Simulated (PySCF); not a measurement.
# Removing the step error of a finite difference

System: HFGe, singlet, at a GFN2-xTB geometry, atoms displaced at random by about 0.08 Å a coordinate. Level: TPSS/cc-pVDZ, gradient in PySCF. Sums are taken with unrounded values, so a last digit can differ.

Central differences of the energy along x of atom 1 gave a gradient component of -0.025325 Eh/bohr at step 0.05 and -0.025182 Eh/bohr at step 0.2 (atomic units).

**Question.** Extrapolate to zero step.

**Answer.** The leading error of a symmetric difference goes as h², so A(h) = A0 + c h². Then c = (-0.025182 - (-0.025325))/(0.2² - 0.05²) = 0.00380 (atomic units) and A0 = -0.025325 - c × 0.05² = -0.025334 Eh/bohr. The analytic value from the same program and level (with grid response) is -0.025335 Eh/bohr: the smaller step missed it by 0.000010, the extrapolation by 0.000000.
